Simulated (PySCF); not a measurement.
A species of formula C3H9PSi has this rotational fingerprint, computed with PBE0-D3(BJ)/def2-SVP geometry optimisation, gas phase in PySCF:

| Quantity | Value |
| --- | --- |
| Rotational constants | A = 3852, B = 2303, C = 1675 MHz |
| Dipole components | \|μa\| = 0.54 D, \|μb\| = 1.50 D, \|μc\| = 0.01 D |
| Inertial defect | -48.83 u·Å² |
| κ | -0.42 |

Question: Which structure is it? (One computed conformer of each.)
A. `[CH3:1][Si:2]1([PH2:3])[CH2:4][CH2:5]1` with C1–Si2–P3–H -48° and 46°
B. `[PH2:1][SiH2:2][CH:3]1[CH2:4][CH2:5]1` with H–P1–Si2–C3 -73° and -167°, P1–Si2–C3–C4 153°

Answer: A. It is C[Si]1(P)CC1, an asymmetric top. The candidates at the same level (rigid rotor, commonest isotopes):

```tsv
SMILES	A (MHz)	B (MHz)	C (MHz)	μa (D)	μb (D)	μc (D)	Δ (u·Å²)	point group	rotor
P[SiH2]C1CC1	7110	1492	1335	1.11	0.14	0.49	-31.17	C1	near-prolate asymmetric top
C[Si]1(P)CC1	3852	2303	1675	0.54	1.50	0.01	-48.83	–	asymmetric top
```

`P[SiH2]C1CC1` has A 85 % too high. No structure here is proved a minimum.

Cost: of two timed runs behind this (PBE0-D3(BJ)/def2-SVP geometry optimisation; inputs of 14 atoms), the shorter needed 21 s of wall time and the longer 86 s, on one thread of Arm Neoverse N1 or Arm Neoverse V2. The hosts were shared with other jobs.
